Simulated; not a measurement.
Reactions of CH₈GeSSi, SMILES `S[SiH2][CH2][GeH3]`.

Calculated with an electronic-structure code (gas phase, PBE0-D4/def2-TZVP geometries, no zero-point term in ΔE). CCSD(T)/CBS adds triple-zeta CCSD(T) − MP2 to the extrapolated MP2 energy (def2 sets, frozen cores). This one scheme is used for every species, atoms too. For atomizations the MP2-based limit and the directly extrapolated one differ by several kJ/mol either way, and by 10 to 25 for some Ge, Se and Sn compounds, so smaller differences from it don't rank the levels. No spin–orbit coupling; open shells (•) take unrestricted orbitals. Spin–orbit coupling would lower the free atoms: a little for C, S, Si; clearly for Ge. For Ge outer-core shells are correlated without core-valence functions, so the limit isn't a true one: a few kJ/mol of doubt a bond, and 10 to 20 or more in all where bonds break to atoms. Scalar relativity is left out up to krypton. Each species was taken in one conformer, which may not be the lowest.

(1) Order these by ΔE at CCSD(T)/CBS, lowest first. (Estimate.)
A. `S[SiH2][CH2][GeH3]` + NH₃ → `NC[SiH2]S` + GeH₄
B. `S[SiH2][CH2][GeH3]` → `[CH3][GeH3]` + `[SiH]S`
C. `S[SiH2][CH2][GeH3]` → C• + Ge• + 8 H• + S• + Si•
D. `S[SiH2][CH2][GeH3]` + HCl → `Cl[SiH2][CH2][GeH3]` + H₂S
E. `S[SiH2][CH2][GeH3]` + `BN(C)C=C` → `B[N]([GeH3])C=C` + `CC[SiH2]S`
F. `S[SiH2][CH2][GeH3]` + `BNC` → `BN(C)[SiH2]S` + `[CH3][GeH3]`
G. `S[SiH2][CH2][GeH3]` + `C#C[SiH2]N` → `C#C[SiH2][GeH3]` + `NC[SiH2]S`
H. `S[SiH2][CH2][GeH3]` + BH₃ → `B[SiH2][CH2][GeH3]` + H₂S

Largest T1 diagnostic: 0.016, for `[SiH]S`.

## Answers

(1) D (-9.7 kcal/mol), F (-7.0 kcal/mol), E (-4.1 kcal/mol), H (+19.4 kcal/mol), A (+22.0 kcal/mol), G (+29.7 kcal/mol), B (+41.0 kcal/mol), C (+896.2 kcal/mol).

Wall-clock times of runs on species here (2 to 13 atoms): PBE0-D4/def2-TZVP relaxation (18 runs), 0.6 to 43 s each on 2 to 4 threads, plus one NVIDIA H100 GPU for one of the runs; PBE0-D4/def2-TZVP vibrational analysis (14 runs), 1.5 s to 2.8 min each on 2 to 4 threads. They ran on various AMD EPYC, Arm Neoverse and Intel Xeon processors (where recorded). Some hosts and some GPUs were shared, and the program was a development build.
